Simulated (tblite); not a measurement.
Level: GFN2-xTB in tblite, geometry and Hessian alike; calculated harmonic values, unscaled, isolated species. Against measured fundamentals such values can be off by several per cent, at times by over 20. Modes of hydrogen on silicon can be 10 to 20 % off. One conformer each. Thermal functions are those of the rigid rotor and harmonic oscillator, without mixing of conformers.

Question: Order these by their ideal-gas entropy at 298.15 K and 1 bar, highest first (cal/(mol K)).
A. `CC(C)=C(C)C(=O)F`
B. `OP(O)O`
C. `CC[C@H]1C[C@H](C#N)C1`
D. `O[C@@H]1C[C@@H]2C[C@H]1[C@@H]2F`
E. `O(C(C)=C)[SiH3]`
F. `[H]/N=C\[C@]12CC[C@H](C1)C2`

Answer: A (97.1), C (91.5), E (83.9), F (82.8), D (80.5), B (71.1).

```csv
SMILES,atoms,mass (u),symmetry number,modes under 300 cm⁻¹,ZPE (kcal/mol),S translation (cal/(mol K)),S rotation,S vibration,S,Cp
CC(C)=C(C)C(=O)F,17,116.06,1,7,85.0,40.2,28.4,28.5,97.1,35.1
CC[C@H]1C[C@H](C#N)C1,19,109.09,1,6,103.0,40.0,28.4,23.1,91.5,32.6
C=C(C)O[SiH3],13,88.03,1,4,61.0,39.4,26.5,18.0,83.9,28.1
[H]/N=C\[C@]12CC[C@H](C1)C2,19,109.09,1,3,104.3,40.0,27.7,15.0,82.8,29.5
O[C@@H]1C[C@@H]2C[C@H]1[C@@H]2F,17,116.06,1,3,88.2,40.2,27.7,12.6,80.5,28.7
OP(O)O,7,81.98,3,3,25.7,39.2,22.5,9.5,71.1,21.2
```

Entropies and Cp are for 298.15 K and 1 bar.

Cost: 4 of the runs behind this (GFN2-xTB harmonic vibrations; inputs of 13 to 19 atoms) took 0.48 to 0.76 s of wall time each, on one thread of various Arm Neoverse and Intel Xeon processors. The hosts were shared, so the times are rough.
